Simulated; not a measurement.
Ideal-gas functions of FH$_{4}$N$_{2}$STa (`[NH2][Ta]([NH2])([F])=[S]`) at 800 K and 1 bar, from a frequency run at PBE0-D4/def2-TZVP.

Molar mass 264.06 g/mol, point group Cs (symmetry number 1), electronic degeneracy 1, moments of inertia 178.414, 258.294, 262.804 u Å². Harmonic wavenumbers (cm⁻¹, unscaled): 159, 160, 181, 183, 197, 209, 363, 473, 498, 527, 564, 612, 659, 682, 699, 1539, 1543, 3569, 3572, 3668, 3668.

Use S(trans) = R[1.5 ln M + 2.5 ln T − 1.1517]; rotational temperatures θ = 24.2544 K / I; S(rot) = R[ln(√π/σ · √(T³/θAθBθC)) + 1.5]; for each mode x = 1.438777 ν̃/T, S = R[x/(eˣ − 1) − ln(1 − e⁻ˣ)] and H = RT x/(eˣ − 1); 1 cm⁻¹ = 0.0119627 kJ/mol; R = 8.31446 J/(mol·K).

**Question.** By hand: the entropy, in J/(mol·K).

**Answer.** Translation 198.9. Rotation: θ = 0.1359, 0.0939, 0.0923 K, giving 128.6. Vibration, mode by mode: 18.75, 18.70, 17.68, 17.59, 16.99, 16.50, 12.01, 9.91, 9.50, 9.06, 8.54, 7.92, 7.37, 7.12, 6.94, 2.08, 2.07, 0.10, 0.10, 0.09, 0.09, in all 189.1. Electronic 0.0. Sum 516.6 J/(mol·K).

**Question.** By hand: H − E and G − E in kJ/mol, counted from the electronic energy.

**Answer.** Zero-point energy ½ × 23725 × 0.0119627 = 141.9; thermal vibration 71.2; translation, rotation and pV give 4 RT = 26.6. H − E = 239.7 kJ/mol, and G − E = 239.7 − 800 × 516.6/1000 = -173.6 kJ/mol.

Vibration gives 37 % of the entropy. The sum counts one conformer and one mirror image; others add a mixing term.

Wall-clock times of runs on this molecule (9 atoms): PBE0-D4/def2-TZVP relaxation, 22 s; PBE0-D4/def2-TZVP vibrational analysis, 1.9 min. They ran on 4 threads (processor not recorded). The program was a development build.
